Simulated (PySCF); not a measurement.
The aim was a calculation of hexanethiol (C₆H₁₄S), singlet, geometry from GFN2-xTB with CCSD/STO-3G (PySCF).

PySCF was given this input:
```python
from pyscf import gto, scf, cc

mol = gto.M(
    atom='''
C    -4.272314    0.311466   -0.499716
C    -2.873334    0.823351   -0.819561
C    -1.795263    0.006092   -0.111704
C    -0.390470    0.513356   -0.427563
C     0.682060   -0.308644    0.283699
C     2.076109    0.202959   -0.036218
S     3.323415   -0.819507    0.843335
H    -4.380379   -0.724420   -0.813807
H    -5.024544    0.906013   -1.012766
H    -4.462781    0.365411    0.569959
H    -2.708638    0.779612   -1.898678
H    -2.791030    1.869317   -0.515074
H    -1.877816   -1.039823   -0.416062
H    -1.960195    0.049703    0.967316
H    -0.223702    0.469372   -1.506734
H    -0.306121    1.559437   -0.122673
H     0.606250   -1.355145   -0.020307
H     0.523834   -0.265124    1.363699
H     2.199907    1.234400    0.294847
H     2.283228    0.132408   -1.104359
H     4.386625   -0.160530    0.387649
''',
    basis='sto-3g',
    charge=0,
    spin=0,
    verbose=4,
)

mf = scf.RHF(mol)
mf.kernel()

mycc = cc.CCSD(mf)
mycc.max_cycle = 3
mycc.kernel()
print('E(CCSD) = %.10f' % mycc.e_tot)
```

The log (banner, timings and long lists left out):

```
SCF conv_tol_grad = None
SCF max_cycles = 50
direct_scf = True
direct_scf_tol = 1e-13
Set gradient conv threshold to 3.16228e-05
Initial guess from minao.
init E= -626.628718627488
  HOMO = -0.23687174342412  LUMO = 0.250801307796031  gap/eV = 13.27026
cycle= 1 E= -625.734663917244  delta_E= 0.894  |g|= 0.35  |ddm|= 5.25
  HOMO = -0.196738837014935  LUMO = 0.455469202988832  gap/eV = 17.74748
cycle= 2 E= -625.790377697274  delta_E= -0.0557  |g|= 0.0862  |ddm|= 0.693
  HOMO = -0.252630462811457  LUMO = 0.45515684909162  gap/eV = 19.25987
cycle= 3 E= -625.793016295328  delta_E= -0.00264  |g|= 0.0221  |ddm|= 0.15
  HOMO = -0.255299566654753  LUMO = 0.445713033956276  gap/eV = 19.07552
cycle= 4 E= -625.793228994934  delta_E= -0.000213  |g|= 0.00294  |ddm|= 0.0426
  HOMO = -0.253871114073621  LUMO = 0.4474852081542  gap/eV = 19.08488
cycle= 5 E= -625.793233064838  delta_E= -4.07e-06  |g|= 0.000549  |ddm|= 0.00587
  HOMO = -0.254081233786996  LUMO = 0.447368305378271  gap/eV = 19.08741
cycle= 6 E= -625.793233277873  delta_E= -2.13e-07  |g|= 0.000112  |ddm|= 0.00143
  HOMO = -0.25413281991141  LUMO = 0.447329236658145  gap/eV = 19.08775
cycle= 7 E= -625.793233285754  delta_E= -7.88e-09  |g|= 2.35e-05  |ddm|= 0.000275
  HOMO = -0.254139855551349  LUMO = 0.447324535715101  gap/eV = 19.08782
cycle= 8 E= -625.793233286083  delta_E= -3.3e-10  |g|= 4.61e-06  |ddm|= 5.53e-05
  HOMO = -0.254139276862541  LUMO = 0.447324321013112  gap/eV = 19.08780
Extra cycle  E= -625.793233286091  delta_E= -7.73e-12  |g|= 1.72e-06  |ddm|= 8.27e-06
converged SCF energy = -625.793233286091

******** <class 'pyscf.cc.ccsd.CCSD'> ********
CC2 = 0
CCSD nocc = 33, nmo = 53
max_cycle = 3
direct = 0
conv_tol = 1e-07
conv_tol_normt = 1e-05
diis_space = 6
diis_start_cycle = 0
diis_start_energy_diff = 1e+09
Init t2, MP2 energy = -626.130731128637  E_corr(MP2) -0.337497842545533
Init E_corr(CCSD) = -0.337497842546797
cycle = 1  E_corr(CCSD) = -0.410819918737723  dE = -0.0733220762  norm(t1,t2) = 0.0706515
cycle = 2  E_corr(CCSD) = -0.433090787072001  dE = -0.0222708683  norm(t1,t2) = 0.0256748
cycle = 3  E_corr(CCSD) = -0.446215695733802  dE = -0.0131249087  norm(t1,t2) = 0.010612
CCSD not converged
E(CCSD) = -626.239448981825  E_corr = -0.4462156957338024
E(CCSD) = -626.2394489818
```

Problem. Diagnose this run.

Solution. mycc.max_cycle is too small. The run doesn't converge: `CCSD not converged`. Mend: leave the default.
```diff
 mycc = cc.CCSD(mf)
-mycc.max_cycle = 3
 mycc.kernel()
```
The mended run converges to -626.23976 Eh.
